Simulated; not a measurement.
Trial structure: Si(Me)4 (intended: SMILES C[Si](C)(C)C), torsions set: C1-Si2-C3-H9 = -60 deg, C1-Si2-C4-H12 = 0 deg.

```xyz
17

C     -0.3937    -1.2146    -1.4190
Si     0.0001    -0.0024     0.0022
C     -0.0016     1.7855    -0.6677
C     -1.3248    -0.1622     1.3650
C      1.7203    -0.4095     0.7225
H     -1.3679    -1.0123    -1.8543
H     -0.3983    -2.2438    -1.0723
H      0.3412    -1.1428    -2.2154
H      0.7420     1.9160    -1.4486
H      0.2208     2.5018     0.1178
H     -0.9669     2.0514    -1.0881
H     -2.0708    -0.9073     1.1050
H     -0.8880    -0.4565     2.3150
H     -1.8450     0.7780     1.5237
H      1.7581    -1.4220     1.1133
H      2.4952    -0.3230    -0.0336
H      1.9797     0.2634     1.5344
```
Charge 0, spin multiplicity 1.

Task: Where does a relaxation with PBE0/def2-TZVP, restricted as run take it?

Result: After 4 energy evaluations the energy has fallen by 1.00 kcal/mol and the intended bonds are there. The end point (C3v, one methyl eclipsed): first-order saddle, 155i cm⁻¹. The set torsions now read -60, 0°. The lowest imaginary mode moves mainly H12, H14, H13. The symmetry of the start probably held the run here.
Pushed off the saddle, the structure relaxes by a further 1.41 kcal/mol and now the bonds are those of the previous point (now against before: another conformation, C–Si–C–H torsions 60° against 0/60°). The end point (Td): minimum. The set torsions now read -60, -60°.

Final geometry:
```xyz
17

C     -0.3413    -1.2515    -1.3574
Si    -0.0001     0.0000     0.0000
C     -0.0565     1.7337    -0.7185
C     -1.3013    -0.1634     1.3437
C      1.6992    -0.3188     0.7323
H     -1.3251    -1.0897    -1.8064
H     -0.3177    -2.2732    -0.9684
H      0.4034    -1.1825    -2.1552
H      0.6900     1.8592    -1.5076
H      0.1418     2.4867     0.0492
H     -1.0370     1.9508    -1.1513
H     -2.3045     0.0150     0.9466
H     -1.2916    -1.1643     1.7841
H     -1.1303     0.5557     2.1495
H      1.7646    -1.3243     1.1571
H      2.4805    -0.2277    -0.0274
H      1.9264     0.3942     1.5296
```

Bonds are judged by distance (1.2 times the sum of covalent radii, 1.32 for bridging hydrogen, 1.5 where pieces are held stiffly; atoms across a flat four-ring of two O, N, S or halogen bridges, and doubly bridged s-block atoms, are not joined).
